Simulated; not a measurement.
CH$_{4}$FO$_{2}$Si, SMILES `[CH2][Si](O)(O)F` radical, 9 atoms. Total charge 0; spin multiplicity 2. All runs use 4 threads of an Arm Neoverse V2 on a shared host. Correlated methods freeze the cores. Open-shell runs search over several starts.

Q: Give the basis size and wall time and peak host memory of each of these runs. UKS PBE0-D4/def2-QZVPP energy; UKS PBE0-D4/def2-SVP energy; UHF-MP2/def2-QZVPP energy; UKS PBE0-D4/def2-TZVP relaxation (13 steps); UKS B2PLYP (frozen core)/def2-TZVPP energy; UKS ωB97M-V/def2-SVP energy; UHF-CCSD(T)/def2-SVP energy; UHF-CCSD(T)/def2-TZVPP energy; direct RPA on PBE orbitals/def2-TZVPP energy; UKS SPW92 (LDA)/def2-TZVPP energy; UKS PBE0-D4/def2-TZVP frequencies; UKS PBE0-D4/def2-TZVPP energy. (Estimate.)

A: Computed: Other jobs shared the machine, so times are rough.

| level | job | functions | wall time | peak host memory (GiB) |
| --- | --- | --- | --- | --- |
| UKS PBE0-D4/def2-SVP | energy | 94 | 1.2 s | 0.24 |
| UKS SPW92 (LDA)/def2-TZVPP | energy | 222 | 1.4 s | 0.29 |
| UKS PBE0-D4/def2-TZVPP | energy | 222 | 3.4 s | 0.65 |
| direct RPA on PBE orbitals/def2-TZVPP | energy | 222 | 4.8 s | 0.55 |
| UKS ωB97M-V/def2-SVP | energy | 94 | 5.5 s | 0.43 |
| UKS B2PLYP (frozen core)/def2-TZVPP | energy | 222 | 5.5 s | 0.65 |
| UKS PBE0-D4/def2-QZVPP | energy | 418 | 11 s | 1.7 |
| UHF-CCSD(T)/def2-SVP | energy | 94 | 11 s | 0.77 |
| UHF-MP2/def2-QZVPP | energy | 418 | 18 s | 2.2 |
| UKS PBE0-D4/def2-TZVP | relaxation (13 steps) | 185 | 44 s | 0.53 |
| UKS PBE0-D4/def2-TZVP | frequencies | 185 | 110 s | 0.51 |
| UHF-CCSD(T)/def2-TZVPP | energy | 222 | 14 min | 4.8 |
